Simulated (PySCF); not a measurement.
A survey of ²⁹Si NMR shifts

Computed data (PySCF): shielding tensors at PBE0/pcSseg-1 (GIAO), GFN2-xTB structure. Single conformer, in vacuum, averaged over atoms made equivalent by symmetry, fast rotation or ring inversion, non-relativistic Hamiltonian.

Shieldings were converted by a linear fit to measured shifts: ²⁹Si: δ = 279.94 − 0.822σ (rms 8.9 ppm, 72 shifts, 25.8 ppm with the 6 outliers that the fit left out vs TMS, solution or neat liquid). Occasional misses reach two or three times the rms, and more in compound classes unlike the fitted ones.

Q: Give the ²⁹Si shifts of `CN([SiH3])C[SiH2]N[SiH3]`, `CCO[C@@H](C)[SiH2][SiH](F)F`.

A: 
```json
{"compound": "[CH3:1][N:2]([SiH3:3])[CH2:4][SiH2:5][NH:6][SiH3:7]", "environment": "Si5: silicon bonded to C, N, 2 H", "δ (ppm)": "-40.8"}
{"compound": "[CH3:1][N:2]([SiH3:3])[CH2:4][SiH2:5][NH:6][SiH3:7]", "environment": "Si3: silicon bonded to N, 3 H", "δ (ppm)": "-46.0"}
{"compound": "[CH3:1][N:2]([SiH3:3])[CH2:4][SiH2:5][NH:6][SiH3:7]", "environment": "Si7: silicon bonded to N, 3 H", "δ (ppm)": "-53.8"}
{"compound": "[CH3:1][CH2:2][O:3][C@@H:4]([CH3:5])[SiH2:6][SiH:7]([F:8])[F:9]", "environment": "Si7: silicon bonded to 2 F, Si, H", "δ (ppm)": "1.7"}
{"compound": "[CH3:1][CH2:2][O:3][C@@H:4]([CH3:5])[SiH2:6][SiH:7]([F:8])[F:9]", "environment": "Si6: silicon bonded to C, Si, 2 H", "δ (ppm)": "-52.8"}
```

Q: Order these by ²⁹Si shift, lowest first.
A. COC(=O)c1ncnnc1[SiH3]
B. CCC[C@H]1CN[SiH2]C1
C. C=CN([SiH2]C)C(C)C

A: A (-65.8 ppm, silicon bonded to C, 3 H), C (-39.2 ppm, silicon bonded to C, N, 2 H), B (-30.1 ppm, silicon bonded to C, N, 2 H, in a 5-membered ring).

Cost: 5 timed runs behind this (PBE0/pcSseg-1 NMR shielding; inputs of 18 to 23 atoms) took 49 s to 2.6 min of wall time each (median 71 s), on one thread of various Arm Neoverse and Intel Xeon processors. The hosts were shared with other jobs.
